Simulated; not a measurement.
Reactions of H8OSi2Sn, SMILES `O[SiH2][SnH2][SiH3]`.

Calculated with an electronic-structure code (gas phase, PBE0-D4/def2-TZVP geometries, no zero-point term in ΔE). CBS: MP2 limit from def2 TZ/QZ plus the TZ coupled-cluster correction, frozen cores. This one scheme is used for every species. DFT in def2-TZVPP. Elements past krypton have def2 core potentials. For I, Se, Sn outer-core shells are correlated without core-valence functions, which leaves a few kJ/mol of doubt a bond. Scalar relativity is left out up to krypton. Each species was taken in one conformer, which may not be the lowest.

| reaction | HF/CBS(def2) (kcal/mol) | PBE-D4 (kcal/mol) | B2PLYP (kcal/mol) | CCSD(T)/CBS(def2) (kcal/mol) |
| --- | --- | --- | --- | --- |
| `O[SiH2][SnH2][SiH3]` + `CBO` → `O[SiH2][SnH2][OH]` + `CB[SiH3]` | 44.1 | 44.8 | 45.0 | 44.7 |
| `O[SiH2][SnH2][SiH3]` + `[OH][AlH2]` → `O[SiH2][O][AlH2]` + `[SiH3][SnH3]` | -35.2 | -21.5 | -28.3 | -26.5 |
| `O[SiH2][SnH2][SiH3]` + `C=CF` → `C=C(F)[SiH2]O` + `[SiH3][SnH3]` | 3.3 | 6.9 | 4.8 | 5.8 |
| `O[SiH2][SnH2][SiH3]` + `[SiH3]BCl` → `[SiH3][SnH2][SiH3]` + `OB([SiH3])Cl` | -15.1 | -19.1 | -17.2 | -16.7 |
| `O[SiH2][SnH2][SiH3]` + `CC[Se]C` → `CC[Se][SiH3]` + `[CH3][SnH2][SiH2]O` | -13.0 | -10.6 | -12.3 | -13.1 |
| `O[SiH2][SnH2][SiH3]` + `CCSC` → `CCS[SiH3]` + `[CH3][SnH2][SiH2]O` | -13.0 | -9.9 | -12.4 | -12.6 |
| `O[SiH2][SnH2][SiH3]` + `CO[SiH2]Cl` → `O[SiH2]O[SiH2]Cl` + `[CH3][SnH2][SiH3]` | -47.4 | -38.7 | -44.8 | -45.8 |
| `O[SiH2][SnH2][SiH3]` + `C[SiH](Cl)I` → `C[SiH]([SiH3])I` + `O[SiH2][SnH2][Cl]` | 5.2 | 5.0 | 6.3 | 6.2 |
| `O[SiH2][SnH2][SiH3]` + `CO[SiH](O)O` → `O[SiH2]O[SiH](O)O` + `[CH3][SnH2][SiH3]` | -47.5 | -39.9 | -45.8 | -46.9 |
| `O[SiH2][SnH2][SiH3]` + SiH₄ → `[SiH3][SnH2][SiH3]` + silanol | -2.7 | -1.3 | -2.0 | -2.1 |

Largest T1 diagnostic: 0.014, for `O[SiH2][SnH2][OH]`.

Wall-clock times of runs on species here (5 to 12 atoms): PBE-D4/def2-TZVPP single point (27 runs), 0.6 to 16 s each on 2 to 4 threads, plus one NVIDIA H100 GPU for one of the runs; PBE0-D4/def2-TZVP vibrational analysis (21 runs), 9 s to 6.6 min each on 2 to 4 threads. They ran on various AMD EPYC, Arm Neoverse and Intel Xeon processors (where recorded). Some hosts and some GPUs were shared with other jobs. The program was a development build.
